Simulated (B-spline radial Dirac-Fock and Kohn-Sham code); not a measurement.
## Form factor and incoherent scattering function of At⁵⁸⁺

System: At⁵⁸⁺ in the configuration [Ar] 3d9.

Input of the calculation (task.json; shells as n, l, electrons):

```json
{"items": [{
  "Z": 85,
  "q": 58,
  "cfg": [[1, 0, 2], [2, 0, 2], [2, 1, 6], [3, 0, 2], [3, 1, 6], [3, 2, 9]],
  "A": 210,
  "rrms": 5.5391,
  "do": ["scatter"],
  "s": [0.0, 0.07, 0.08, 0.11, 0.13, 0.17, 0.21, 0.26, 0.32, 0.41, 0.51, 0.64, 0.8, 1.0, 1.25, 1.56, 1.95, 2.45, 3.06, 3.83, 4.79, 6.0, 7.51],
  "pz": [0, 0.1, 0.15, 0.21, 0.31, 0.45, 0.66, 0.96, 1.4, 2.0, 3.0, 4.3, 6.3, 9.2, 13.0, 20.0, 29.0, 42.0, 61.0, 88.0, 130.0],
  "hv_scatter": [2000, 8047.8, 10000, 20000, 30000, 50000, 100000, 1000000]
}]}
```

Launch: `python xray_run.py task.json out`

Model: configuration-average Dirac-Fock orbitals. Program: a radial finite-basis atomic code. f₀ is the Fourier transform of the spherical electron density, S the Waller-Hartree incoherent function, and s = sin θ/λ. The electron scattering factor follows from the Mott-Bethe formula f_e = 0.023934 Å⁻¹·(Z − f₀)/s².

```tsv
s (Å⁻¹)	f₀	S	f_e (Å)
0	27.000	0.000	–
0.07	26.982	0.015	283.389
0.08	26.976	0.020	216.990
0.11	26.955	0.038	114.813
0.13	26.938	0.053	82.229
0.17	26.893	0.091	48.122
0.21	26.838	0.138	31.566
0.26	26.751	0.211	20.623
0.32	26.625	0.318	13.644
0.41	26.388	0.519	8.345
0.51	26.060	0.794	5.424
0.64	25.541	1.229	3.474
0.8	24.767	1.870	2.253
1	23.621	2.806	1.469
1.25	21.976	4.127	0.965
1.56	19.735	5.885	0.642
1.95	16.848	8.102	0.429
2.45	13.435	10.710	0.285
3.06	10.144	13.373	0.191
3.83	7.475	15.983	0.126
4.79	5.775	18.401	0.083
6	4.701	20.603	0.053
7.51	3.705	22.493	0.034
```

f₀ starts at the number of electrons, 27, and has fallen to half at s ≈ 2.44 Å⁻¹. The sum of ⟨r²⟩ over the electrons is 0.5020 bohr². For an ion f_e diverges as s goes to zero, because of the net charge.
